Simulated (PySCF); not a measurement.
PySCF job for BrH₂NSe, SMILES Br[Se]N, B3LYP/def2-TZVPD. Coordinates come from a r2SCAN-D4/def2-SVP optimisation. One conformer was computed; it need not be the lowest.

```python
import numpy as np
from pyscf import gto, scf, dft, lo
from pyscf.data import radii
from pyscf.prop.polarizability import rks as pol

mol = gto.M(
    atom='''
    Se    0.44637943   -0.94762143    0.00000000
    Br   -0.11792706    1.38996596    0.00000000
    N    -1.10315486   -1.83878092   -0.00000000
    H    -1.66368478   -1.77910688    0.84836020
    H    -1.66368478   -1.77910688   -0.84836020
    ''',
    basis='def2-TZVPD',
    charge=0,
    spin=0,
    symmetry=True,
    max_memory=1600,
    verbose=4,
)
mf = dft.RKS(mol, xc='b3lyp').density_fit(auxbasis='def2-universal-jkfit')
mf.grids.level = 3
mf.conv_tol = 1e-10
mf.max_cycle = 100
mf.kernel()
mf.analyze()

# [left out here: the lines that compute and print the populations, bond orders and multipoles]
```

It prints:

```
[...]
MO #74 (A' #50), energy= 0.386042754604347 occ= 0
MO #75 (A" #25), energy= 0.416585519300018 occ= 0
MO #76 (A' #51), energy= 0.429768354071534 occ= 0
MO #77 (A' #52), energy= 0.451261715357056 occ= 0
MO #78 (A" #26), energy= 0.453655319706638 occ= 0
MO #79 (A' #53), energy= 0.462683410137411 occ= 0
MO #80 (A' #54), energy= 0.467847940331119 occ= 0
MO #81 (A" #27), energy= 0.487165778517833 occ= 0
MO #82 (A' #55), energy= 0.488596988226455 occ= 0
MO #83 (A' #56), energy= 0.503562406292695 occ= 0
MO #84 (A' #57), energy= 0.516329206459261 occ= 0
MO #85 (A' #58), energy= 0.527523870680839 occ= 0
MO #86 (A" #28), energy= 0.55232574125034 occ= 0
MO #87 (A' #59), energy= 0.576147949824158 occ= 0
MO #88 (A" #29), energy= 0.586695184083245 occ= 0
MO #89 (A' #60), energy= 0.623523377432698 occ= 0
MO #90 (A' #61), energy= 0.638525114030374 occ= 0
MO #91 (A' #62), energy= 0.646133687015971 occ= 0
MO #92 (A" #30), energy= 0.682266229216921 occ= 0
MO #93 (A' #63), energy= 0.707000297051451 occ= 0
MO #94 (A" #31), energy= 0.805063432843505 occ= 0
MO #95 (A' #64), energy= 0.829788978133745 occ= 0
MO #96 (A' #65), energy= 0.963293459210135 occ= 0
MO #97 (A' #66), energy= 1.05534384808345 occ= 0
MO #98 (A' #67), energy= 1.12879831403872 occ= 0
MO #99 (A" #32), energy= 1.1303640105634 occ= 0
MO #100 (A' #68), energy= 1.20864833614919 occ= 0
MO #101 (A" #33), energy= 1.22132876642782 occ= 0
MO #102 (A' #69), energy= 1.22711061567402 occ= 0
MO #103 (A" #34), energy= 1.24601025557812 occ= 0
MO #104 (A' #70), energy= 1.2831536889633 occ= 0
MO #105 (A" #35), energy= 1.32246365678877 occ= 0
MO #106 (A' #71), energy= 1.34405585104679 occ= 0
MO #107 (A" #36), energy= 1.38268775832453 occ= 0
MO #108 (A' #72), energy= 1.40283778851063 occ= 0
MO #109 (A" #37), energy= 1.43523656560371 occ= 0
MO #110 (A' #73), energy= 1.44303080798871 occ= 0
MO #111 (A' #74), energy= 1.46739931820191 occ= 0
MO #112 (A' #75), energy= 1.49166688793218 occ= 0
MO #113 (A" #38), energy= 1.50550651300397 occ= 0
MO #114 (A' #76), energy= 1.51624786272906 occ= 0
MO #115 (A" #39), energy= 1.51625188183975 occ= 0
MO #116 (A' #77), energy= 1.53181596570228 occ= 0
MO #117 (A" #40), energy= 1.53245625760892 occ= 0
MO #118 (A' #78), energy= 1.54478756982713 occ= 0
MO #119 (A" #41), energy= 1.55220917495004 occ= 0
MO #120 (A' #79), energy= 1.56394710335133 occ= 0
MO #121 (A" #42), energy= 1.57291588938098 occ= 0
MO #122 (A" #43), energy= 1.60991934550097 occ= 0
MO #123 (A' #80), energy= 1.64163094299417 occ= 0
MO #124 (A' #81), energy= 1.68600472344241 occ= 0
MO #125 (A" #44), energy= 1.69056213426145 occ= 0
MO #126 (A' #82), energy= 1.73654448054668 occ= 0
MO #127 (A' #83), energy= 1.77545109222263 occ= 0
MO #128 (A' #84), energy= 1.78263013913944 occ= 0
MO #129 (A" #45), energy= 1.79735393877142 occ= 0
MO #130 (A' #85), energy= 1.85871787213572 occ= 0
MO #131 (A" #46), energy= 1.86993028886978 occ= 0
MO #132 (A' #86), energy= 1.97621301758575 occ= 0
MO #133 (A' #87), energy= 2.06025849612369 occ= 0
MO #134 (A" #47), energy= 2.10417870682029 occ= 0
MO #135 (A' #88), energy= 2.111306223876 occ= 0
MO #136 (A' #89), energy= 2.37046146446625 occ= 0
MO #137 (A" #48), energy= 2.43520967924549 occ= 0
MO #138 (A' #90), energy= 2.44790359062048 occ= 0
MO #139 (A' #91), energy= 2.46702264752084 occ= 0
MO #140 (A" #49), energy= 2.69937350941401 occ= 0
MO #141 (A' #92), energy= 2.72745168995815 occ= 0
MO #142 (A' #93), energy= 2.90821971530971 occ= 0
MO #143 (A' #94), energy= 3.19264581562186 occ= 0
MO #144 (A" #50), energy= 3.23345441290265 occ= 0
MO #145 (A" #51), energy= 3.55453415722619 occ= 0
MO #146 (A' #95), energy= 3.57060417923333 occ= 0
MO #147 (A' #96), energy= 3.61687504443021 occ= 0
MO #148 (A" #52), energy= 3.63801591722403 occ= 0
MO #149 (A' #97), energy= 3.80424935531124 occ= 0
MO #150 (A' #98), energy= 4.12929895105592 occ= 0
MO #151 (A" #53), energy= 4.13055407432797 occ= 0
MO #152 (A' #99), energy= 4.1322653612708 occ= 0
MO #153 (A" #54), energy= 4.15999184937039 occ= 0
MO #154 (A' #100), energy= 4.18338439815375 occ= 0
MO #155 (A' #101), energy= 4.19553292485641 occ= 0
MO #156 (A" #55), energy= 4.28708680221925 occ= 0
MO #157 (A' #102), energy= 4.31343499393418 occ= 0
MO #158 (A' #103), energy= 4.38354009561359 occ= 0
MO #159 (A" #56), energy= 4.434218101415 occ= 0
MO #160 (A" #57), energy= 4.72827402383465 occ= 0
MO #161 (A' #104), energy= 4.75040740918006 occ= 0
MO #162 (A' #105), energy= 4.82755629785456 occ= 0
MO #163 (A" #58), energy= 4.94022375951483 occ= 0
MO #164 (A' #106), energy= 5.05500086765662 occ= 0
MO #165 (A" #59), energy= 5.25095102721294 occ= 0
MO #166 (A' #107), energy= 5.69569801035208 occ= 0
MO #167 (A' #108), energy= 7.02907950904092 occ= 0
MO #168 (A' #109), energy= 7.50361842964831 occ= 0
MO #169 (A' #110), energy= 31.9765123697096 occ= 0
 ** Mulliken pop on meta-lowdin orthogonal AOs  **
 ** Mulliken pop  **
pop of  0 Se 1s           1.99997
pop of  0 Se 2s           1.99962
pop of  0 Se 3s           1.99869
pop of  0 Se 4s           1.84189
pop of  0 Se 5s           0.00315
pop of  0 Se 6s           0.00145
pop of  0 Se 7s           0.00083
pop of  0 Se 2px          1.99998
pop of  0 Se 2py          1.99998
pop of  0 Se 2pz          1.99999
pop of  0 Se 3px          1.99975
pop of  0 Se 3py          1.99972
pop of  0 Se 3pz          1.99984
pop of  0 Se 4px          0.98413
pop of  0 Se 4py          0.80740
pop of  0 Se 4pz          1.97607
pop of  0 Se 5px          0.00464
pop of  0 Se 5py          0.01016
pop of  0 Se 5pz          0.00194
pop of  0 Se 6px          0.00100
pop of  0 Se 6py          0.00079
pop of  0 Se 6pz          0.00031
pop of  0 Se 7px          0.00030
pop of  0 Se 7py          0.00021
pop of  0 Se 7pz          0.00039
pop of  0 Se 3dxy         1.99984
pop of  0 Se 3dyz         1.99990
pop of  0 Se 3dz^2        1.99989
pop of  0 Se 3dxz         1.99989
pop of  0 Se 3dx2-y2      1.99986
pop of  0 Se 4dxy         0.01019
pop of  0 Se 4dyz         0.00372
pop of  0 Se 4dz^2        0.00473
pop of  0 Se 4dxz         0.00122
pop of  0 Se 4dx2-y2      0.01465
pop of  0 Se 5dxy         0.00038
pop of  0 Se 5dyz         0.00032
pop of  0 Se 5dz^2        0.00011
pop of  0 Se 5dxz         0.00041
pop of  0 Se 5dx2-y2      0.00024
pop of  0 Se 6dxy         0.00033
pop of  0 Se 6dyz         0.00014
pop of  0 Se 6dz^2        0.00008
pop of  0 Se 6dxz         0.00016
pop of  0 Se 6dx2-y2      0.00036
pop of  0 Se 7dxy         0.00019
pop of  0 Se 7dyz         0.00012
pop of  0 Se 7dz^2        0.00007
pop of  0 Se 7dxz         0.00009
pop of  0 Se 7dx2-y2      0.00009
pop of  0 Se 4f-3         0.00061
pop of  0 Se 4f-2         0.00005
pop of  0 Se 4f-1         0.00052
pop of  0 Se 4f+0         0.00052
pop of  0 Se 4f+1         0.00038
pop of  0 Se 4f+2         0.00016
pop of  0 Se 4f+3         0.00091
pop of  1 Br 1s           1.99997
pop of  1 Br 2s           1.99927
pop of  1 Br 3s           1.99874
pop of  1 Br 4s           1.96021
pop of  1 Br 5s           0.00273
pop of  1 Br 6s           0.00206
pop of  1 Br 7s           0.00092
pop of  1 Br 2px          1.99998
pop of  1 Br 2py          1.99998
pop of  1 Br 2pz          1.99998
pop of  1 Br 3px          1.99977
pop of  1 Br 3py          1.99964
pop of  1 Br 3pz          1.99978
pop of  1 Br 4px          1.91985
pop of  1 Br 4py          1.34091
pop of  1 Br 4pz          1.99232
pop of  1 Br 5px          0.00187
pop of  1 Br 5py          0.00261
pop of  1 Br 5pz          0.00240
pop of  1 Br 6px          0.00026
pop of  1 Br 6py          0.00045
pop of  1 Br 6pz          0.00027
pop of  1 Br 7px          0.00017
pop of  1 Br 7py          0.00034
pop of  1 Br 7pz          0.00021
pop of  1 Br 3dxy         1.99992
pop of  1 Br 3dyz         1.99993
pop of  1 Br 3dz^2        1.99994
pop of  1 Br 3dxz         1.99994
pop of  1 Br 3dx2-y2      1.99992
pop of  1 Br 4dxy         0.00270
pop of  1 Br 4dyz         0.00358
pop of  1 Br 4dz^2        0.00179
pop of  1 Br 4dxz         0.00027
pop of  1 Br 4dx2-y2      0.00445
pop of  1 Br 5dxy         0.00045
pop of  1 Br 5dyz         0.00010
pop of  1 Br 5dz^2        0.00008
pop of  1 Br 5dxz         0.00001
pop of  1 Br 5dx2-y2      0.00028
pop of  1 Br 6dxy         0.00023
pop of  1 Br 6dyz         0.00014
pop of  1 Br 6dz^2        0.00013
pop of  1 Br 6dxz         0.00002
pop of  1 Br 6dx2-y2      0.00013
pop of  1 Br 7dxy         0.00015
pop of  1 Br 7dyz         0.00014
pop of  1 Br 7dz^2        0.00003
pop of  1 Br 7dxz         0.00001
pop of  1 Br 7dx2-y2      0.00003
pop of  1 Br 4f-3         0.00048
pop of  1 Br 4f-2         0.00005
pop of  1 Br 4f-1         0.00038
pop of  1 Br 4f+0         0.00017
pop of  1 Br 4f+1         0.00006
pop of  1 Br 4f+2         0.00018
pop of  1 Br 4f+3         0.00046
pop of  2 N 1s            1.99991
pop of  2 N 2s            1.36315
pop of  2 N 3s            0.00232
pop of  2 N 4s            0.00241
pop of  2 N 5s            0.00044
pop of  2 N 6s            0.00008
pop of  2 N 2px           1.27135
pop of  2 N 2py           1.64142
pop of  2 N 2pz           1.25365
pop of  2 N 3px           0.00218
pop of  2 N 3py           0.01279
pop of  2 N 3pz           0.00162
pop of  2 N 4px           0.00084
pop of  2 N 4py           0.00059
pop of  2 N 4pz           0.00051
pop of  2 N 3dxy          0.00239
pop of  2 N 3dyz          0.00124
pop of  2 N 3dz^2         0.00137
pop of  2 N 3dxz          0.00188
pop of  2 N 3dx2-y2       0.00194
pop of  2 N 4dxy          0.00022
pop of  2 N 4dyz          0.00021
pop of  2 N 4dz^2         0.00008
pop of  2 N 4dxz          0.00036
pop of  2 N 4dx2-y2       0.00015
pop of  2 N 5dxy          0.00024
pop of  2 N 5dyz          0.00008
pop of  2 N 5dz^2         0.00045
pop of  2 N 5dxz          0.00047
pop of  2 N 5dx2-y2       0.00065
pop of  2 N 4f-3          0.00043
pop of  2 N 4f-2          0.00003
pop of  2 N 4f-1          0.00008
pop of  2 N 4f+0          0.00004
pop of  2 N 4f+1          0.00109
pop of  2 N 4f+2          0.00025
pop of  2 N 4f+3          0.00031
pop of  3 H 1s            0.74260
pop of  3 H 2s            0.00507
pop of  3 H 3s            0.00408
pop of  3 H 2px           0.00065
pop of  3 H 2py           0.00361
pop of  3 H 2pz           0.00080
pop of  3 H 3px           0.00051
pop of  3 H 3py           0.00194
pop of  3 H 3pz           0.00053
pop of  4 H 1s            0.74260
pop of  4 H 2s            0.00507
pop of  4 H 3s            0.00408
pop of  4 H 2px           0.00065
pop of  4 H 2py           0.00361
pop of  4 H 2pz           0.00080
pop of  4 H 3px           0.00051
pop of  4 H 3py           0.00194
pop of  4 H 3pz           0.00053
 [note: PySCF takes these on meta-Lowdin orbitals]
 ** Mulliken atomic charges  **
charge of    0Se =      0.32766
charge of    1Br =     -0.24088
charge of    2N =     -0.56721
charge of    3H =      0.24022
charge of    4H =      0.24022
Dipole moment(X, Y, Z, Debye): -1.46914, -1.85672,  0.00000
Mulliken charges [ 0.1925 -0.2241 -0.4632  0.2474  0.2474] spin [0. 0. 0. 0. 0.]
lowdin charges [ 0.4502 -0.0317 -0.4555  0.0185  0.0185] spin [0. 0. 0. 0. 0.]
meta_lowdin charges [ 0.3277 -0.2409 -0.5672  0.2402  0.2402] spin [0. 0. 0. 0. 0.]
IAO charges [ 0.3596 -0.2407 -0.6788  0.2799  0.2799] spin [0. 0. 0. 0. 0.]
bond order Se1-Br2: Mayer 0.871, Wiberg (Lowdin) 2.115
bond order Se1-N3: Mayer 1.248, Wiberg (Lowdin) 2.145
bond order Br2-N3: Mayer 0.086, Wiberg (Lowdin) 0.311
bond order Se1-H4: Mayer 0.009, Wiberg (Lowdin) 0.200
bond order N3-H4: Mayer 0.938, Wiberg (Lowdin) 1.111
bond order Se1-H5: Mayer 0.009, Wiberg (Lowdin) 0.200
bond order N3-H5: Mayer 0.938, Wiberg (Lowdin) 1.111
bond order H4-H5: Mayer 0.012, Wiberg (Lowdin) 0.122
dipole / D [-1.4691 -1.8567  0.    ] traceless quadrupole (Buckingham) / D A [[ 4.7517  3.9436  0.    ]
 [ 3.9436 -2.6417  0.    ]
 [ 0.      0.     -2.1101]]
ESP charges [ 0.1407 -0.177  -0.6265  0.3314  0.3314]
Isotropic polarizability 65.4960088522
Polarizability anisotropy 35.9500066158
```

The run converged.

Cost: about 27 core-seconds (a rough figure).
